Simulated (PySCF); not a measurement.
Geometry (Å), X unknown:
```json
{"atom": "X1", "x": "0.48", "y": "0.73", "z": "-2.03"}
{"atom": "S2", "x": "0.42", "y": "0.63", "z": "0.72"}
{"atom": "C3", "x": "0.96", "y": "-1.07", "z": "0.96"}
{"atom": "C4", "x": "-1.35", "y": "0.45", "z": "0.96"}
{"atom": "H5", "x": "0.46", "y": "-1.74", "z": "0.24"}
{"atom": "H6", "x": "0.76", "y": "-1.39", "z": "1.99"}
{"atom": "H7", "x": "2.05", "y": "-1.10", "z": "0.78"}
{"atom": "H8", "x": "-1.77", "y": "-0.27", "z": "0.24"}
{"atom": "H9", "x": "-1.57", "y": "0.14", "z": "1.99"}
{"atom": "H10", "x": "-1.80", "y": "1.44", "z": "0.78"}
{"atom": "H11", "x": "2.20", "y": "0.67", "z": "-2.24"}
{"atom": "H12", "x": "-0.39", "y": "2.23", "z": "-2.22"}
{"atom": "H13", "x": "-0.42", "y": "-0.77", "z": "-2.14"}
```

Total charge 0, multiplicity 1, PBE0-D3(BJ)/def2-SVP geometry.

GIAO shieldings of the other atoms, PBE0, x2c-TZVPall-2c with free s on X and pcSseg-1 elsewhere, two-component X2C with screened spin–orbit coupling, gas phase (PySCF).

```json
{"atoms": "S2", "spin-free (ppm)": "595.2", "with spin–orbit (ppm)": "627.2"}
{"atoms": "C3/C4", "spin-free (ppm)": "159.5", "with spin–orbit (ppm)": "161.1"}
{"atoms": "H5/H6/H7/H8/H9/H10", "spin-free (ppm)": "29.16", "with spin–orbit (ppm)": "29.10"}
{"atoms": "H11/H12/H13", "spin-free (ppm)": "26.31", "with spin–orbit (ppm)": "24.08"}
```

The difference holds spin–orbit coupling and the nuclei's own spin-dependent field terms, which count from fluorine on.

Question: What is X, and roughly what is its own shielding with spin–orbit coupling?

Answer: X is indium (In); σ = 3669 ppm at X1. The compound is In(SMe2)H3, C$_{2}$H$_{9}$InS.

Of two timed runs behind this (inputs of 13 atoms), the shorter needed 54 s of wall time and the longer 2.8 min, on one thread of Arm Neoverse V1. The hosts were shared with other jobs, which can slow a run.
